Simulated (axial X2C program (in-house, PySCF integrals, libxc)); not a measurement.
# Which molecule has these constants?

Computed with an in-house all-electron X2C program for linear molecules (integrals from PySCF), spin-free (one-electron X2C) or two-component (2c: spin–orbit coupling with atomic mean-field Coulomb and Gaunt terms, which also bring small scalar terms), in Dyall basis sets with cores contracted in-house; open shells are unrestricted.

A two-component PBE0 calculation in a Dyall 3-zeta basis gave Re = 2.968 Å, ωe = 125.2 cm⁻¹, De = 0.44 eV, Ω = 1/2.

Question: Which molecule is it?
A. NaAu⁺
B. NaPb⁺
C. NaBa⁺
D. NaPt⁺
E. NaAt⁺

Answer: A. The others have NaBa⁺ 3.801 Å and 120.6 cm⁻¹ (Ω = 0); NaPt⁺ 2.916 Å and 150.9 cm⁻¹ (Ω = 3); NaAt⁺ 3.169 Å and 135.1 cm⁻¹ (Ω = 3/2); NaPb⁺ 3.322 Å and 111.6 cm⁻¹ (Ω = 0).

Each entry is the lowest single determinant of a limited PBE0 search at one distance. De goes to single-determinant-based atoms at the same level (for ions the charge split of lowest energy) and is withheld (n/a) where an atom does not fit its ground term or J level. Main or longest-lived isotopes. One determinant is a doubtful description, or other states lie close, for NaPt⁺, NaPb⁺; these need not be ground states, and all values refer to the states named. With several unpaired electrons the Ω given is that of one determinant, not necessarily of the lowest component. The functionals have no current term, which raises determinants with orbital currents. Where the atoms have a lower orbital projection than the molecule, De at mean-field level may be about a tenth of an eV too small.

Timing: 5 timed runs behind this (inputs of 2 atoms) took 6 to 21 s of wall time each (median 8.8 s), on one thread of Arm Neoverse N1 or Arm Neoverse V1. The hosts were shared with other jobs.
